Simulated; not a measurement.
All-electron atom: Md48+ in [Kr] 4d10 4f7 (the NIST ground configuration).

Calculated with a radial shooting solver on a logarithmic mesh with Libxc functionals: scalar-relativistic Kohn-Sham, PBE, spin-polarised, spherical densities, finite nucleus; open shells are filled with parallel spins first (spin-orbit coupling, left out, can overturn this in heavy ions); Fermi nuclear charge, rms radius 5.89 fm (estimated from 0.836 A^(1/3) + 0.57 fm).

Energy parts (eV):
| part | energy |
|---|---|
| total | -929051.15 |
| kinetic | 1149827.24 |
| electron-nucleus | -2282957.15 |
| Hartree | 216950.58 |
| exchange-correlation | -12871.82 |

Orbitals (lengths in bohr, moments of r in powers of bohr):
orbital	occ.	eigenvalue (eV)	<r^4>
1s down	1	-148353.2	1.170e-07
1s up	1	-148353.2	1.170e-07
2s up	1	-30500.44	0.00001523
2s down	1	-30499.98	0.00001523
2p up	3	-24828.28	0.00001544
2p down	3	-24827.81	0.00001543
3s up	1	-9467.918	0.0005268
3s down	1	-9455.638	0.0005249
3p up	3	-7920.743	0.0006751
3p down	3	-7907.141	0.0006723
3d up	5	-6777.243	0.0005239
3d down	5	-6766.618	0.0005207
4s up	1	-3924.103	0.008884
4s down	1	-3906.432	0.008931
4p up	3	-3392.805	0.01221
4p down	3	-3376.891	0.01229
4d up	5	-2946.277	0.01349
4d down	5	-2930.404	0.01362
4f up	7	-2531.908	0.01074
4f down	0	-2512.641	0.01092

The highest occupied level is 4f up at -2531.9 eV. For comparison, the ionisation energy in NIST's Atomic Spectra Database is 2480 eV (theoretical). In exact Kohn-Sham theory the highest level is minus the ionisation energy, but local and semilocal functionals leave it too shallow, through self-interaction and a potential that decays too fast; potentials with the right tail come closer. The density falls to 0.001 e/bohr^3 at r = 0.87 bohr.

The calculation behind this took 0.19 s of wall time on one thread (processor not recorded).
